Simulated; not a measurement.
Gas-phase electronic energies from the program, PBE0-D4/def2-TZVP geometries. CCSD(T)/CBS adds triple-zeta CCSD(T) − MP2 to the extrapolated MP2 energy (def2 sets, frozen cores). DFT in def2-TZVPP. One conformer a species, not always the lowest.

Reaction (substitution at a C–C bond): `O=C(O)c1ccco1` + `O[SiH3]` → `O=C(O)O[SiH3]` + `c1ccoc1`

| level | ΔE (kJ/mol) |
| --- | --- |
| B97M-V | 4.0 |
| r2SCAN0-D4 | -3.0 |
| ωB97M-V | -5.9 |
| r2SCAN | 1.2 |

(1) What does CCSD(T)/CBS give? (Best estimate.)

Largest T1 diagnostic among the species: 0.016.

Answers

(1) Computed: -0.4 kJ/mol. The listed levels differ from it by 4.4, -2.6, -5.5, 1.6 kJ/mol.

Leaving LDA and LC-ωPBE aside and taking each functional with its dispersion term where it has one, the values, not all of them listed here, spread over 14.3 kJ/mol, from ωB97X-V to BLYP-D4. LDA lies −3.3 kJ/mol from PBE without D4. From PBE to PBE0 (25 % exact exchange), in def2-TZVPP and without D4, ΔE moves by −5.7 kJ/mol.

CCSD(T)/CBS has its own doubt, a few kJ/mol and more with outer-core shells, so smaller differences from it don't rank the levels.

Wall-clock times of runs on species here: PBE0-D4/def2-TZVP vibrational analysis (4 runs), 22 s to 4.6 min each. They ran on 2 threads of AMD EPYC 7R13 or Arm Neoverse V1 (where recorded), plus one NVIDIA H100 GPU for one of the runs. Some shared hosts and GPUs; development build.
